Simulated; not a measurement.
`[CH3][Al]([CH3])[OH]` + `F[SiH](F)N[SiH](Cl)Cl` → `[CH3][Al]([OH])[F]` + `C[SiH](F)N[SiH](Cl)Cl`  (redistribution)

Program: an electronic-structure code. Geometries: PBE0-D4/def2-TZVP. ΔE: electronic, gas phase. CBS: MP2 limit from def2 TZ/QZ plus the TZ coupled-cluster correction, frozen cores. DFT in def2-TZVPP. B3LYP here is the variant with VWN-RPA as its local correlation; programs differ in this. One conformer a species, not always the lowest.

| level | ΔE (eV) |
| --- | --- |
| B3LYP-D4 | -0.52 |
| MP2/def2-TZVPP | -0.53 |

(1) What does CCSD(T)/CBS give? (An estimate is asked.)

Largest T1 diagnostic among the species: 0.012.

## Answers

(1) The calculation gave: -0.51 eV. The listed levels differ from it by -0.01, -0.02 eV.

In def2-TZVPP, CCSD(T) changes the Hartree–Fock value by −0.05 eV (the triples alone add −0.00 eV) and MP2 changes it by −0.08 eV.

CCSD(T)/CBS has its own doubt, a few kJ/mol and more with outer-core shells, so smaller differences from it don't rank the levels.

Wall times of runs on species here: PBE0-D4/def2-TZVP vibrational analysis (2 runs), 60 s to 4.7 min each. They ran on 2 threads (processor not recorded). Development build of the program.
